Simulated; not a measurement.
Reaction (ligand exchange at a B–N bond): `NBCl` + `OC(F)(F)F` → `FC(F)(F)OBCl` + NH₃

Gas-phase electronic energies from the program, PBE0-D4/def2-TZVP geometries. CBS: MP2 limit from def2 TZ/QZ plus the TZ coupled-cluster correction, frozen cores. This one scheme is used for every species. Functionals use def2-TZVPP. B3LYP here is the variant with VWN-RPA as its local correlation; programs differ in this. One conformer a species, not always the lowest.

```json
{"level": "B3LYP-D4", "ΔE (kJ/mol)": "20.8"}
{"level": "PBE", "ΔE (kJ/mol)": "26.8"}
{"level": "MP2/def2-TZVPP", "ΔE (kJ/mol)": "19.6"}
{"level": "MP2/def2-QZVPP", "ΔE (kJ/mol)": "19.7"}
```

(1) What does CCSD(T)/CBS give? (Estimate.)

Largest T1 diagnostic among the species: 0.012.

Results:

(1) The program gave: +18.1 kJ/mol. The listed levels differ from it by 2.7, 8.7, 1.5, 1.6 kJ/mol.

CCSD(T)/CBS has its own doubt, a few kJ/mol and more with outer-core shells, so smaller differences from it don't rank the levels.

Wall times of runs on species here (4 to 8 atoms): PBE0-D4/def2-TZVPP single point (4 runs), 0.46 to 3.9 s each; PBE0-D4/def2-TZVP vibrational analysis (3 runs), 7.5 to 80 s each. They ran on 2 threads of AMD EPYC 7R13 (where recorded). Some hosts were shared, and the program was a development build.
